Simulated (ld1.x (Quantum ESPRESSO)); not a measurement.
**Pseudopotential generation for bromine: ultrasoft, LDA (PZ), scalar-relativistic.**

- Element: bromine
- Generator: ld1.x (Quantum ESPRESSO) 7.5
- Type: ultrasoft
- Functional: LDA (PZ)
- Relativity: scalar-relativistic
- Frozen core: [Ar]
- Valence charge: 17
- Reference configuration: 3d10 4s2 4p5
- Partial waves: 4s (bound): rcut 1.15, rcutus 1.40 bohr; 4s channel at 0.55 Ry: rcut 1.15, rcutus 1.40 bohr; 4p (bound): rcut 1.35, rcutus 1.80 bohr; 4p channel at 1.1 Ry: rcut 1.35, rcutus 1.80 bohr; 3d (bound): rcut 0.45, rcutus 0.60 bohr; 3d channel at -4.5 Ry: rcut 0.45, rcutus 0.60 bohr
- Local potential: all-electron potential smoothed inside 0.85 bohr (lloc = -1)
- Core correction: Bessel-smoothed model core inside 0.35 bohr
- Augmentation charge: PSQ, inside the norm-conserving radii

All-electron outer shells of the reference configuration (LDA (PZ), scalar-relativistic, ld1.x):

```
shell  level (eV)  outermost node (bohr)  outermost maximum (bohr)
   3s     -237.20                   0.23                      0.48
   3p     -173.21                   0.21                      0.48
   3d      -67.00                      –                      0.43
   4s      -20.32                   0.67                      1.41
   4p       -8.01                   0.70                      1.66
```

Q: Does this generation succeed?

A: No. ld1.x (Quantum ESPRESSO) 7.5 stopped with "compute_chi: chi too large beyond r_c": the function χ = (ε − T − V_loc)φ does not vanish beyond the cutoff radius.

The calculation behind this lasted 0.07 s of wall time on one thread (processor not recorded).
